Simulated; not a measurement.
Results of a calculation; reference values are marked as such.
The radon ion Rn36+, 50 electrons, occupied as [Kr] 4d10 4f4.

Code: a radial shooting solver on a logarithmic mesh with Libxc functionals. Model: scalar-relativistic Kohn-Sham, PBEsol, spin-polarised, spherical densities, finite nucleus; open shells are filled with parallel spins first (spin-orbit coupling, left out, can overturn this in heavy ions); Fermi nuclear charge, rms radius 5.6915 fm.

Energy parts (eV):
| part | energy |
|---|---|
| total | -621084.34 |
| kinetic | 714340.88 |
| electron-nucleus | -1486892.99 |
| Hartree | 161187.22 |
| exchange-correlation | -9719.45 |

Orbitals (lengths in bohr, moments of r in powers of bohr; r(max) is where P^2 peaks):
orbital	occ.	eigenvalue (eV)	<r^2>	r(max)
1s down	1	-99911.68	0.0003155	0.009131
1s up	1	-99911.67	0.0003155	0.009131
2s up	1	-19334.49	0.004755	0.05344
2s down	1	-19334.22	0.004755	0.05344
2p up	3	-16615.34	0.004120	0.04491
2p down	3	-16615.12	0.004120	0.04491
3s up	1	-5782.938	0.03028	0.1506
3s down	1	-5776.969	0.03024	0.1506
3p up	3	-5012.092	0.03164	0.1517
3p down	3	-5005.929	0.03159	0.1516
3d up	5	-4276.411	0.02618	0.1237
3d down	5	-4271.656	0.02612	0.1236
4s up	1	-2319.802	0.1308	0.3294
4s down	1	-2311.527	0.1310	0.3295
4p up	3	-2051.011	0.1456	0.3458
4p down	3	-2043.254	0.1459	0.3460
4d up	5	-1765.578	0.1506	0.3440
4d down	5	-1757.839	0.1511	0.3443
4f up	4	-1475.517	0.1338	0.2905
4f down	0	-1466.470	0.1345	0.2910

The highest occupied level is 4f up at -1475.5 eV. For comparison, the ionisation energy in NIST's Atomic Spectra Database is 1520 eV (theoretical). In exact Kohn-Sham theory the highest level is minus the ionisation energy, but local and semilocal functionals leave it too shallow, through self-interaction and a potential that decays too fast; potentials with the right tail come closer. Spin moment in Bohr magnetons: 4. The density falls to 0.001 e/bohr^3 at r = 1.05 bohr. The electron density at the nucleus is 4.084e+06 e/bohr^3 (large components only).

Time and hardware: the run behind this took 0.33 s on one thread (processor not recorded).
